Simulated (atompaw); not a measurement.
**Logarithmic derivatives: Pr (Z = 59), PAW (atompaw)**

praseodymium, PAW, made with atompaw 4.2.0.5 (PBE, non-relativistic). Core [Kr] 4d10, reference 4f3 5s2 5p6 5d0 6s1.75 6p0 (charge +0.25). Waves: 5s (bound): rc 2.75 bohr; 6s (bound): rc 2.95 bohr; 5p (bound): rc 2.25 bohr; 6p (bound, empty): rc 3.00 bohr; 5d (bound, empty): rc 3.00 bohr; 5d channel at 0.4 Ry: rc 3.00 bohr; 4f (bound): rc 0.80 bohr; 4f channel at 0.85 Ry: rc 0.80 bohr. Local part: troulliermartins scheme with l = 4 at 1 Ry, radius 2.90 bohr. Core correction: smooth core density matched at 2.85 bohr. Augmentation charge: besselshape compensation charge, radius 2.90 bohr; PAW radius 3.00 bohr; waves and projectors: custom rrkj gramschmidtortho.

The phase is arctan(r·u′/u) with u = r·R(r), unwrapped; energies in Ry, scanned from -5 to 5 Ry. A pole is an energy at which the radial function vanishes at the test radius. The pseudo phase is shifted by a multiple of π to meet the all-electron one at the reference energy, and phase errors are pseudo minus all-electron; the curves can meet again beyond the range given. Levels narrower than the energy grid can be missing from the lists of poles.

```csv
channel,radius (bohr),reference energy (Ry),"poles, all-electron","poles, pseudo",unbroken range about the reference energy with phases within 0.05 rad,phase error 1 Ry above the reference energy (rad)
s,3.02,-0.32,"-2.57, 2.99","-2.57, 2.21, 4.82",below 1.9,-0.026
p,3.02,-0.17,"-1.42, 3.99","-1.42, 3.93",the whole range,+0.006
d,3.02,-0.28,0.54,0.54,below 2.6,-0.000
f,3.02,-0.39,"-0.34, 3.11","-0.34, 2.96, 4.97",below 3.3,-0.000
```

Phases in the s channel:

```json
{"E (Ry)": "-5.00", "all-electron": "1.399", "pseudo": "1.399"}
{"E (Ry)": "-4.52", "all-electron": "1.385", "pseudo": "1.385"}
{"E (Ry)": "-4.04", "all-electron": "1.364", "pseudo": "1.364"}
{"E (Ry)": "-3.56", "all-electron": "1.330", "pseudo": "1.329"}
{"E (Ry)": "-3.08", "all-electron": "1.222", "pseudo": "1.221"}
{"E (Ry)": "-2.60", "all-electron": "-1.537", "pseudo": "-1.537"}
{"E (Ry)": "-2.12", "all-electron": "-1.745", "pseudo": "-1.745"}
{"E (Ry)": "-1.64", "all-electron": "-1.812", "pseudo": "-1.812"}
{"E (Ry)": "-1.16", "all-electron": "-1.883", "pseudo": "-1.884"}
{"E (Ry)": "-0.68", "all-electron": "-1.996", "pseudo": "-1.996"}
{"E (Ry)": "-0.20", "all-electron": "-2.243", "pseudo": "-2.244"}
{"E (Ry)": "0.28", "all-electron": "-3.001", "pseudo": "-3.011"}
{"E (Ry)": "0.76", "all-electron": "-4.044", "pseudo": "-4.071"}
{"E (Ry)": "1.24", "all-electron": "-4.412", "pseudo": "-4.441"}
{"E (Ry)": "1.72", "all-electron": "-4.556", "pseudo": "-4.598"}
{"E (Ry)": "2.20", "all-electron": "-4.634", "pseudo": "-4.711"}
{"E (Ry)": "2.68", "all-electron": "-4.686", "pseudo": "-4.936"}
{"E (Ry)": "3.16", "all-electron": "-4.725", "pseudo": "-7.468"}
{"E (Ry)": "3.64", "all-electron": "-4.760", "pseudo": "-7.736"}
{"E (Ry)": "4.12", "all-electron": "-4.795", "pseudo": "-7.803"}
{"E (Ry)": "4.60", "all-electron": "-4.835", "pseudo": "-7.841"}
```

Cost: the atompaw run behind this needed 29 s on one thread (processor not recorded).
